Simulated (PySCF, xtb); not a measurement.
C3H2F2O2, SMILES C1(F)(F)OC(O1)=C.

xtb with GFN2-xTB at its own geometry gives an orbital gap of 5.57 eV and a dipole moment of 2.94 D.

Coordinates come from a TPSSh-D3(BJ)/def2-SVP optimisation. This is a generated structure with no PubChem entry under its InChIKey; it may be hypothetical.

Question: What does PySCF with ωB97X/def2-TZVP give? (An estimate is asked for; the answer gives what the named calculation found.)

Answer: gap 12.65 eV (levels -10.00 and 2.65 eV), dipole 1.27 D.
